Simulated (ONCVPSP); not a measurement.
**PBE ONCV dataset for germanium, fully relativistic all-electron reference.**

ONCVPSP 4.0.1 was run on this input:

```
# ATOM AND REFERENCE CONFIGURATION
# atsym  z   nc   nv     iexc    psfile
  Ge 32.00    6    2        4      upf
#
#   n    l    f
    1    0    2.00
    2    0    2.00
    2    1    6.00
    3    0    2.00
    3    1    6.00
    3    2   10.00
    4    0    1.50
    4    1    2.50
#
# PSEUDOPOTENTIAL AND OPTIMIZATION
# lmax
    1
#
#   l,   rc,      ep,       ncon, nbas, qcut
    0    1.70    0.00    4    8    3.50
    1    0.70    0.00    3    7   13.40
#
# LOCAL POTENTIAL
# lloc, lpopt,  rc(5),   dvloc0
    4    5    0.55    1.00
#
# VANDERBILT-KLEINMAN-BYLANDER PROJECTORs
# l, nproj, debl
    0    2    2.30
    1    2    3.00
#
# MODEL CORE CHARGE
# icmod, fcfact, rcfact
    0    0.00    0.00
#
# LOG DERIVATIVE ANALYSIS
# epsh1, epsh2, depsh
   -2.00    5.00    0.02
#
# OUTPUT GRID
# rlmax, drl
    6.00    0.01
#
# TEST CONFIGURATIONS
# ncnf
    4
# nvcnf
#   n    l    f
    2
    4    0    2.00
    4    1    2.00
#
    2
    4    0    2.00
    4    1    1.00
#
    2
    4    0    2.00
    4    1    0.00
#
    2
    4    0    0.00
    4    1    4.00
#
```

Command:

```bash
oncvpspr.x < Ge.dat > Ge.out
```

Output (shortened: citation, most of the input echo, consistency checks and plot data are left out):

```
[... start of the log left out ...]
         0.00100     0.02721       46.32
         0.00010     0.00272       57.28
         0.00001     0.00027       69.92

Calculating optimized projector #   2

 for l=   1

    Fraction of norm inside rc  0.031210
    Optimizing pswf for qcut=  13.41 a_B^-1,  ecut=  89.93 Ha
    Residual kinetic energy error=  1.81D-05 Ha

    Energy error per electron        Cutoff
         Ha          eV             Ha
         0.01000     0.27211       38.67
         0.00100     0.02721       51.01
         0.00010     0.00272       61.37
         0.00001     0.00027      104.00

Construct Vanderbilt / Kleinmman-Bylander projectors

B matrix Hermiticity error, ll=  0  kap= -1
   1   2   -1.3418D-04

  Orthonormal projector coefficients  1.6872E+01  1.2964E+00

B matrix Hermiticity error, ll=  1  kap= -2
   1   2    1.1996D-04

  Orthonormal projector coefficients  2.0383E+01  4.0224E+00

B matrix Hermiticity error, ll=  1  kap=  1
   1   2    1.2247D-04

  Orthonormal projector coefficients  1.9895E+01  3.9206E+00
oncvpsp_r: lschvkbb convergence ERROR, n= 2  l= 1
```

The run stopped because the bound-state solver with the separable projectors failed.

The run took about 1.5 s on one core of a shared server CPU.
